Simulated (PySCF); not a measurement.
# Astatine: a sound run and one with changed settings

Sound run: At+ [Xe] 4f14 5d10 6s2 6p4, At(2+) [Xe] 4f14 5d10 6s2 6p3. Calculation: PySCF 2.14, in cc-pVTZ-PP with ECP60MDF; a scalar-relativistic core potential. The sound run starts from symmetry-adapted Hartree-Fock orbitals and uses a fine grid where one is needed.

Changed run: initial guess atom, at most 5 SCF cycles. This setting is unsound on purpose.

```
species  method  sound run (hartree)  changed run (hartree)  converged
    At+     UHF           -261.02801             -261.02801         no
    At+     PBE           -262.12155             -262.12155         no
    At+     LDA           -261.77448             -261.77448         no
 At(2+)     UHF           -260.41519             -260.41519         no
 At(2+)     PBE           -261.46918             -261.46918         no
 At(2+)     LDA           -261.10958             -261.10958         no
```

The SCF was stopped early; the energies are upper bounds that still move, and correlated levels were skipped or rest on poor orbitals.

Timing: 16 of the runs behind this (PySCF; 6 unconverged or failed) lasted 0.01 to 0.78 s of wall time each (median 0.32 s), on one thread of Arm Neoverse V2. The hosts were shared with other jobs, which can slow a run. Work shared with other runs, such as the integrals, isn't counted.
